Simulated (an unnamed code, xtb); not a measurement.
# C4H9BO: which of two isomers lies lower

Structure a is `B[C@@H]1CO[C@@H]1C`, a singlet and structure b is `B[C@@H]1CO[C@H]1C`, a singlet. Both are isolated molecules in the gas phase, relaxed with PBE-D3(BJ)/def2-SVP; the shapes shown needn't be the lowest conformers.

a (Å):

```xyz
15

C    -0.7245    0.3461   -0.7871
C    -1.5366   -0.7245   -0.0192
C     0.3885   -0.7406   -0.8370
C     1.7165   -0.4489   -0.1681
B    -0.5187    1.8003   -0.2912
O    -0.4345   -1.6494   -0.0614
H     0.5179    2.4009   -0.5144
H    -1.4336    2.3945    0.2537
H    -1.1557    0.5503   -1.8037
H    -2.4411   -1.1134   -0.5421
H    -1.8257   -0.4607    1.0241
H     0.5644   -1.1514   -1.8604
H     2.3138    0.2646   -0.7715
H     1.5629   -0.0143    0.8411
H     2.3014   -1.3843   -0.0568
```

b (Å):

| atom | x (Å) | y (Å) | z (Å) |
| --- | --- | --- | --- |
| C | -0.7187 | 0.6146 | -0.9680 |
| C | -1.5921 | 0.6054 | -2.2451 |
| C | -2.0772 | 0.5285 | -0.2173 |
| C | -2.3183 | -0.6273 | 0.7300 |
| B | 0.3886 | 1.6528 | -0.6511 |
| O | -2.7899 | 0.3942 | -1.4738 |
| H | 1.0975 | 2.1015 | -1.5357 |
| H | 0.6073 | 1.9855 | 0.5017 |
| H | -0.1627 | -0.3545 | -0.8573 |
| H | -1.4065 | -0.2119 | -2.9776 |
| H | -1.6139 | 1.5728 | -2.8006 |
| H | -2.3526 | 1.4895 | 0.2835 |
| H | -3.3871 | -0.6756 | 1.0216 |
| H | -1.7154 | -0.5042 | 1.6535 |
| H | -2.0461 | -1.5892 | 0.2493 |

Quicker runs give these differences E(b) − E(a): GFN2-xTB −2.09 kJ/mol; HF/STO-3G −2.88 kJ/mol (at GFN2-xTB geometries); r2SCAN-D4/def2-SVP −0.33 kJ/mol (at GFN2-xTB geometries).

Task: Estimate E(b) − E(a) at the level CCSD(T)/def2-SVP + ΔMP2/def2-TZVPP.

Result: Too close to call at this level: CCSD(T)/def2-SVP + ΔMP2/def2-TZVPP gives E(b) − E(a) = −1.77 kJ/mol.

The same difference at several levels:

```tsv
level	geometry	E(b) − E(a) (kJ/mol)	departure from the last row (kJ/mol)	job, with rough time for the two
GFN2-xTB	GFN2-xTB	−2.09	−0.32	optimisation
HF/STO-3G	GFN2-xTB	−2.88	−1.11	single point, 0.44 s
r2SCAN-D4/def2-SVP	GFN2-xTB	−0.33	+1.44	single point, 5.5 s
PBE-D3(BJ)/def2-SVP	PBE-D3(BJ)/def2-SVP	−0.84	+0.93	optimisation, 45 s
HF/def2-SVP	PBE-D3(BJ)/def2-SVP	−3.09	−1.31	part of the CCSD(T) run
MP2/def2-SVP	PBE-D3(BJ)/def2-SVP	−2.08	−0.31	part of the CCSD(T) run
CCSD(T)/def2-SVP	PBE-D3(BJ)/def2-SVP	−1.92	−0.15	single point
CCSD(T)/def2-SVP + ΔMP2/def2-TZVPP	PBE-D3(BJ)/def2-SVP	−1.77		single point, 86 s
```

As drawn, both hold the same kinds of bond in the same numbers.

The largest departure from CCSD(T)/def2-SVP + ΔMP2/def2-TZVPP is that of r2SCAN-D4/def2-SVP, 1.44 kJ/mol. The last row adds to CCSD(T) the change of the MP2 difference between the two basis sets, here +0.15 kJ/mol.

With thermal terms from frequencies at re-optimised GFN2-xTB minima (ideal gas, soft modes damped towards free rotors, one conformer each, 298.15 K, 1 atm): on the last row, ΔE + ΔZPE = −2.09, ΔH = −1.75, ΔG = −2.95 kJ/mol.

The correlated steps freeze 6 core orbitals. Run with the unnamed code, xtb 6.7.1; the last row on 2 threads of Arm Neoverse V2 on a shared host.
